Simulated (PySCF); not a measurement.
These are B3LYP-D3(BJ)/def2-TZVP // PBE0-D3(BJ)/def2-SVP (PySCF) values and carry that method's errors. All species are isolated molecules in the gas phase. One relaxed conformer stands for a flexible species; it need not be the lowest. B3LYP has the VWN-RPA correlation part, as in Gaussian. Delta-SCF ions had no search for a lower state. Excitations are Tamm–Dancoff values on a coarser integration grid. The basis has no diffuse functions, so Rydberg states are missing or too high.

Reference species: [Ga(CH3)3(S(CH3)2)] (neutral, multiplicity 1).

```yaml
S1 excitation (TDA): 5.85 eV
HOMO–LUMO gap: 6.67 eV
S1 oscillator strength: 0.005
vertical ionisation energy (Delta-SCF): 8.62 eV
```

After one change: the S1 excitation (TDA) drops by 0.94 eV; the HOMO–LUMO gap falls by 0.96 eV; the S1 oscillator strength stays essentially unchanged; the vertical ionisation energy (Delta-SCF) drops by 0.28 eV.

Which change was made? The new species is one of these.
A. [Ga(CH3)3(pyridine)]
B. [Ga(CH3)3(CH3OH)]
C. [Ga(CH3)3(CH3CN)]
D. [Ga(CH3)3(N(CH3)3)]

C, [Ga(CH3)3(CH3CN)]
